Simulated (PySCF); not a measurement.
HOSi, charge +1, singlet, at a GFN2-xTB geometry (a state made from the parent by changing its charge); PySCF with HF/cc-pVDZ, TDA.

PySCF was given this input:
```python
from pyscf import gto, scf, tdscf

mol = gto.Mole()
mol.atom = '''
    O    -0.000000   -0.000000   -1.029179
    Si    0.000000    0.000000    0.452284
    H     0.000000    0.000000    1.901455
'''
mol.basis = 'cc-pvdz'
mol.charge = 1
mol.spin = 0
mol.verbose = 4
mol.build()

mf = scf.RHF(mol)
mf.kernel()
td = mf.TDA()
td.nstates = 15
td.kernel()
td.analyze()
```

What does PySCF print? Leave out banner, timings and long lists.


```
PySCF version 2.14.0

[INPUT] verbose = 4
[INPUT] num. atoms = 3
[INPUT] num. electrons = 22
[INPUT] charge = 1
[INPUT] spin (= nelec alpha-beta = 2S) = 0
[INPUT] symmetry False subgroup None
[INPUT] Mole.unit = angstrom
[INPUT] Symbol           X                Y                Z      unit          X                Y                Z       unit  Magmom
[...]
nuclear repulsion = 46.5630560927767
number of shells = 13
number of NR pGTOs = 74
number of NR cGTOs = 37
basis = cc-pvdz
ecp = {}

******** <class 'pyscf.scf.hf.RHF'> ********
method = RHF
initial guess = minao
damping factor = 0
level_shift factor = 0
DIIS = <class 'pyscf.scf.diis.CDIIS'>
diis_start_cycle = 1
diis_space = 8
diis_damp = 0
SCF conv_tol = 1e-09
SCF conv_tol_grad = None
SCF max_cycles = 50
direct_scf = True
direct_scf_tol = 1e-13
Set gradient conv threshold to 3.16228e-05
Initial guess from minao.
init E= -364.267407299008
[...]
cycle= 1 E= -363.831149128405  delta_E= 0.436  |g|= 0.752  |ddm|= 1.49
[...]
cycle= 2 E= -363.811206922306  delta_E= 0.0199  |g|= 0.927  |ddm|= 1.19
[...]
cycle= 3 E= -363.996083688422  delta_E= -0.185  |g|= 0.0582  |ddm|= 0.594
[...]
cycle= 4 E= -363.997484399539  delta_E= -0.0014  |g|= 0.0127  |ddm|= 0.0618
[...]
cycle= 5 E= -363.997581916427  delta_E= -9.75e-05  |g|= 0.00308  |ddm|= 0.0208
[...]
cycle= 6 E= -363.997589155479  delta_E= -7.24e-06  |g|= 0.000956  |ddm|= 0.00623
[...]
cycle= 7 E= -363.997590212691  delta_E= -1.06e-06  |g|= 0.000426  |ddm|= 0.00205
[...]
cycle= 8 E= -363.997590421989  delta_E= -2.09e-07  |g|= 4.65e-05  |ddm|= 0.00131
[...]
cycle= 9 E= -363.997590424131  delta_E= -2.14e-09  |g|= 3.87e-06  |ddm|= 0.000135
[...]
cycle= 10 E= -363.997590424139  delta_E= -8.13e-12  |g|= 4.39e-07  |ddm|= 8.25e-06
[...]
Extra cycle  E= -363.99759042414  delta_E= -3.41e-13  |g|= 2.28e-07  |ddm|= 6.11e-07
converged SCF energy = -363.99759042414

******** <class 'pyscf.tdscf.rhf.TDA'> for <class 'pyscf.scf.hf.RHF'> ********
nstates = 15 singlet
deg_eia_thresh = 1.000e-03
wfnsym = None
conv_tol = 1e-05
eigh lindep = 1e-12
eigh level_shift = 0
eigh max_cycle = 100

Excitation energies (eV)
[ 6.1978832   6.46680596  6.46680596  6.50406213  6.50406213  7.89092594
  8.22645848  8.22645848 12.43845572 13.67754162 13.67754162 13.80091971
 15.7295102  15.7295102  17.53742175]

** Singlet excitation energies and oscillator strengths **
Excited State   1:      6.19788 eV    200.04 nm  f=0.0000
      10 -> 13        0.32456
      10 -> 14       -0.36830
[...]
Excited State   2:      6.46681 eV    191.72 nm  f=0.0000
Excited State   3:      6.46681 eV    191.72 nm  f=0.0000
Excited State   4:      6.50406 eV    190.63 nm  f=0.0514
Excited State   5:      6.50406 eV    190.63 nm  f=0.0514
Excited State   6:      7.89093 eV    157.12 nm  f=0.0031
Excited State   7:      8.22646 eV    150.71 nm  f=0.0007
Excited State   8:      8.22646 eV    150.71 nm  f=0.0007
Excited State   9:     12.43846 eV     99.68 nm  f=1.3851
Excited State  10:     13.67754 eV     90.65 nm  f=0.4240
Excited State  11:     13.67754 eV     90.65 nm  f=0.4240
Excited State  12:     13.80092 eV     89.84 nm  f=0.3188
Excited State  13:     15.72951 eV     78.82 nm  f=0.1690
Excited State  14:     15.72951 eV     78.82 nm  f=0.1690
Excited State  15:     17.53742 eV     70.70 nm  f=0.0017
[...]
  7         0.0439     -0.0414     -0.0000      0.0036      0.0007
  8         0.0414      0.0439     -0.0000      0.0036      0.0007
  9        -0.0000     -0.0000      2.1319      4.5451      1.3851
 10        -0.9208      0.6461     -0.0000      1.2652      0.4240
 11        -0.6461     -0.9208     -0.0000      1.2652      0.4240
 12        -0.0000     -0.0000      0.9710      0.9429      0.3188
 13         0.3720      0.5478      0.0000      0.4385      0.1690
 14         0.5478     -0.3720     -0.0000      0.4385      0.1690
 15        -0.0362     -0.0525      0.0000      0.0041      0.0017

** Transition velocity dipole moments (imaginary part, AU) **
state          X           Y           Z        Dip. S.      Osc.
  1        -0.0000      0.0000      0.0000      0.0000      0.0000
  2         0.0000      0.0000     -0.0000      0.0000      0.0000
  3        -0.0000      0.0000      0.0000      0.0000      0.0000
  4        -0.0821      0.0571     -0.0000      0.0100      0.0279
  5         0.0571      0.0821      0.0000      0.0100      0.0279
  6        -0.0000      0.0000      0.1322      0.0175      0.0402
  7         0.0014     -0.0013     -0.0000      0.0000      0.0000
  8         0.0013      0.0014     -0.0000      0.0000      0.0000
  9        -0.0000     -0.0000      0.5655      0.3198      0.4663
 10        -0.3210      0.2252     -0.0000      0.1537      0.2039
 11        -0.2252     -0.3210     -0.0000      0.1537      0.2039
 12        -0.0000     -0.0000      0.4513      0.2037      0.2677
 13         0.1991      0.2932      0.0000      0.1256      0.1449
 14         0.2932     -0.1991     -0.0000      0.1256      0.1449
 15         0.0106      0.0154      0.0000      0.0003      0.0004

** Transition magnetic dipole moments (imaginary part, AU) **
state          X           Y           Z
  1        -0.0000      0.0000      0.0000
  2        -0.0000      0.0000      0.0000
  3        -0.0000     -0.0000      0.0000
  4        -0.1081     -0.1554      0.0000
  5        -0.1554      0.1081      0.0000
  6         0.0000      0.0000     -0.0000
  7         0.8971      0.9526     -0.0000
  8        -0.9526      0.8971      0.0000
  9        -0.0000      0.0000      0.0000
 10         0.6229      0.8877     -0.0000
 11        -0.8877      0.6229      0.0000
 12        -0.0000      0.0000     -0.0000
 13        -0.2136      0.1450     -0.0000
 14         0.1450      0.2136     -0.0000
 15        -0.1059      0.0730     -0.0000
```
